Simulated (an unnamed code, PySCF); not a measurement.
Molecule: difluoro(methoxy)borane, CH3BF2O, charge 0, multiplicity 1. 
Geometry from a B3LYP-D3(BJ)/def2-TZVP (unnamed code) optimisation:
```xyz
8

B      0.5203     0.0419    -0.1057
F      0.6107    -1.2756    -0.2944
F      1.6246     0.7613    -0.2492
O     -0.6252     0.6558     0.2181
C     -1.8617    -0.0378     0.3927
H     -2.2224     0.1546     1.4024
H     -2.5803     0.3556    -0.3254
H     -1.7443    -1.1109     0.2434
```

PBE beside other levels, property by property. Cores are frozen in the correlated levels unless marked. Open shells are spin-unrestricted. Spin-orbit coupling is left out. Non-relativistic. CBS marks a two-point X^-3 extrapolation of the correlation energy; Hartree-Fock from the larger set. [CCSD(T)-MP2]/basis is that difference in the basis named. Rows marked 298 K are enthalpies with B3LYP-D3(BJ) harmonic zero-point and thermal terms. Atomisation energies are electronic, to ground-state atoms; the column to compare with has the core term from cc-pwCVTZ added, other frozen-core levels have none. Frequencies are from the unnamed code or PySCF. The coupled-cluster column (unnamed code) is a level with limits of its own: (a) RI-MP2/CBS(cc-pVTZ,cc-pVQZ)+[CCSD(T)-MP2]/cc-pVTZ; (b) CCSD(T)/CBS(cc-pVTZ,cc-pVQZ).

| property | PBE/def2-TZVPD (unnamed code) | M06-2X/def2-TZVPD (PySCF) | wB97M-V/def2-TZVPD (unnamed code) | B2PLYP/def2-TZVPD (unnamed code) | coupled cluster |
|---|---|---|---|---|---|
| C-O bond dissociation enthalpy, 298 K, to [O]B(F)F + [CH3] (CH3) (kcal/mol) | 94.0 | 98.0 | 95.8 | 92.6 | 96.6 (b) |
| C-H bond dissociation enthalpy, 298 K, to [CH2]OB(F)F + H atom (kcal/mol) | 93.8 | 97.6 | 97.8 | 96.1 | 99.7 (a) |
| atomisation energy (kcal/mol) | 856.1 | 846.1 | 840.6 | 832.2 | 842.6 (b) |
| B-O bond dissociation enthalpy, 298 K, to F[B]F + C[O] (kcal/mol) | 129.1 | 137.9 | 137.8 | 134.3 | 140.4 (a) |
| proton affinity at O, enthalpy at 298 K, to C[OH+]B(F)F (kcal/mol) | 166.7 | 166.5 | 165.9 | 167.1 | 168.7 (a) |
| B-F bond dissociation enthalpy, 298 K, to CO[B]F + F atom (kcal/mol) | 168.1 | 169.5 | 171.0 | 167.8 | 171.7 (b) |

As the rows show:
- C-O bond dissociation enthalpy, 298 K, to [O]B(F)F + [CH3] (CH3): PBE lies 2.6 kcal/mol below coupled cluster.
- C-H bond dissociation enthalpy, 298 K, to [CH2]OB(F)F + H atom: PBE lies 5.9 kcal/mol below coupled cluster.
- atomisation energy: PBE lies 13.5 kcal/mol above coupled cluster.
- B-O bond dissociation enthalpy, 298 K, to F[B]F + C[O]: PBE lies 11.3 kcal/mol below coupled cluster.
- proton affinity at O, enthalpy at 298 K, to C[OH+]B(F)F: PBE lies 2.0 kcal/mol below coupled cluster.
- B-F bond dissociation enthalpy, 298 K, to CO[B]F + F atom: PBE lies 3.6 kcal/mol below coupled cluster.
